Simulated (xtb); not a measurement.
C6H5CuO, singlet, geometry from GFN2-xTB (such geometries of metal compounds can be far from the true shape); xtb with GFN2-xTB with ALPB(water).

This input is right and runs as meant.

The xtb input:
```
$ xtb mol.xyz --gfn 2 --chrg 0 --uhf 0 --alpb water --json

# file mol.xyz
13

Cu     0.18570993     0.08131519     0.31045826
C     -1.69158748    -0.52365510    -0.52738324
C     -0.70150524    -1.47033567    -0.87167620
C      0.28648960    -0.81046375    -1.63550854
C     -0.09297826     0.54404009    -1.76328993
C     -1.31549713     0.72129759    -1.07843083
H     -2.61114127    -0.73229888    -0.00827553
H     -0.73605161    -2.52519129    -0.66032254
H      1.13508477    -1.27547793    -2.10692370
H      0.41642099     1.28977982    -2.34892538
H     -1.89887404     1.62548294    -1.05188948
O      1.63071372     0.71402643     2.72612537
C      1.05895574     0.46367574     1.77029609
```

It converges to -23.25702 Eh.

Edit:
```diff
-$ xtb mol.xyz --gfn 2 --chrg 0 --uhf 0 --alpb water --json
+$ xtb mol.xyz --gfn 2 --chrg 0 --uhf 1 --alpb water --json
```

Question: Predict the outcome of the edited job.

Answer: --uhf was given the multiplicity, not the number of unpaired electrons. The program accepts it and gives the same energy as the correct input, -23.25702 Eh, so here the slip does no harm.

Edit:
```diff
-$ xtb mol.xyz --gfn 2 --chrg 0 --uhf 0 --alpb water --json
+$ xtb mol.xyz --gfn 2 --alpb water --json
+# file .CHRG
+1
+
```

Question: What does the program do after this edit?

Answer: A .CHRG file left from another job sets the charge, as no --chrg was typed. The run ends without an error, but with the wrong result: -22.86868 Eh against -23.25702 Eh for the correct input (243.7 kcal/mol). Signs: gap 2.38 eV in place of 1.95 eV; gradient norm 0.087 Eh/bohr in place of 0.009 Eh/bohr.

Edit:
```diff
 # file mol.xyz
-13
+14
```

Question: What does the program do after this edit?

Answer: The first line of the XYZ file counts one atom too many. The program stops before any SCF cycle: `-1- Error: Atom number missmatch in xyz file`.

Edit:
```diff
-$ xtb mol.xyz --gfn 2 --chrg 0 --uhf 0 --alpb water --json
+$ xtb mol.xyz --gfn 2 --chrg 0 --uhf 0 --alpb water --optimise --json
```

Question: What happens when this is run?

Answer: An option is misspelt. The program ignores the option; the run is otherwise unchanged.
